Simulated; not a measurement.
Results of a calculation; reference values are marked as such.
Question: The dubnium ion Db+, configuration [Rn] 5f14 6d3 7s1 (not the ground configuration). Code: a radial shooting solver on a logarithmic mesh with Libxc functionals. Model: Dirac Kohn-Sham, PBE, spin-unpolarised, spherical densities, finite nucleus; open shells are shared between the two j in proportion to 2j + 1; Fermi nuclear charge, rms radius 5.96 fm (estimated from 0.836 A^(1/3) + 0.57 fm). Some entries of the table are withheld. Estimate them.

orbital,occ.,eigenvalue (eV),<r^2> (bohr^2),r(max) (bohr)
1s1/2,2,-161082.4,0.0001759,0.006218
2s1/2,2,-31742.85,0.002528,(1)
2p1/2,2,-30822.37,0.001673,0.02654
2p3/2,4,-23250.89,0.002825,0.03734
3s1/2,2,-8344.627,0.01652,0.1116
3p1/2,2,-7906.072,0.01457,0.1021
3p3/2,4,-6102.716,0.02056,0.1232
3d3/2,4,-5415.129,0.01516,0.09369
3d5/2,6,-5083.215,0.01671,0.09903
4s1/2,2,-2292.488,(2),0.2470
4p1/2,2,-2083.486,0.07317,(3)
4p3/2,4,-1583.374,0.09801,(4)
4d3/2,4,-1255.742,0.09431,0.2671
4d5/2,6,-1169.836,0.1016,0.2777
4f5/2,6,-738.3667,0.08959,0.2295
4f7/2,8,-713.8348,0.09290,0.2340
5s1/2,2,-554.3544,0.2983,0.4977
5p1/2,2,-464.9140,0.3140,0.5051
5p3/2,4,-329.7944,0.4205,0.5815
5d3/2,4,-199.2254,0.4942,0.6089
5d5/2,6,-179.5351,0.5360,0.6319
6s1/2,2,-90.3980,(5),1.025
6p1/2,2,-61.9939,1.676,1.096
6p3/2,4,-39.3758,2.499,1.310
5f5/2,6,-32.2172,(6),0.7158
5f7/2,8,-28.8854,(7),0.7309
7s1/2,1,-12.7771,9.800,2.574
6d3/2,1.2,-10.5702,5.969,1.743
6d5/2,1.8,-9.3008,6.959,1.865

Answer: 
(1) 2s1/2 r(max) (bohr): 0.03911
(2) 4s1/2 <r^2> (bohr^2): 0.07477
(3) 4p1/2 r(max) (bohr): 0.2417
(4) 4p3/2 r(max) (bohr): 0.2809
(5) 6s1/2 <r^2> (bohr^2): 1.387
(6) 5f5/2 <r^2> (bohr^2): 0.9427
(7) 5f7/2 <r^2> (bohr^2): 1.004

The calculation behind this took 0.2 s (wall time) on one thread (processor not recorded).
